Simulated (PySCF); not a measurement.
B3LYP has the VWN-RPA correlation part, as in Gaussian. Delta-SCF ions had no search for a lower state. Excitations are Tamm–Dancoff values on a coarser integration grid. The basis has no diffuse functions, so Rydberg states are missing or too high.

Z-matrix (Å, degrees):
```
C
H 1 1.0919
N 1 1.4336 2 116.99
H 3 1.0129 1 110.16 2 -68.19
C 3 1.4560 4 110.43 1 -126.30
H 5 1.0908 3 109.58 4 -53.78
H 5 1.0915 6 107.99 3 118.91
H 5 1.1013 6 108.37 7 116.30
C 1 1.4984 2 116.48 3 -146.91
H 9 1.0812 1 116.61 2 146.49
H 9 1.0814 10 115.17 1 145.22
C 1 1.5021 2 115.80 3 145.05
H 12 1.0812 1 116.47 2 -145.44
H 12 1.0814 13 115.26 1 -145.48
```
Charge 0, spin multiplicity 1.

**Question.** Predict the LUMO, T1 excitation (TDA), HOMO–LUMO gap, S1 excitation (TDA), total energy, brightest of the four lowest singlets (TDA), vertical ionisation energy (Delta-SCF) and S1 oscillator strength from B3LYP-D3(BJ)/def2-TZVP (PySCF 2.14.0).

**Answer.** 
| Quantity | Value |
|---|---|
| LUMO | 1.06 eV |
| T1 excitation (TDA) | 5.91 eV |
| HOMO–LUMO gap | 7.31 eV |
| S1 excitation (TDA) | 6.19 eV |
| total energy | -212.6522 Ha |
| brightest of the four lowest singlets (TDA) | 7.29 eV |
| vertical ionisation energy (Delta-SCF) | 8.65 eV |
| S1 oscillator strength | 0.012 |
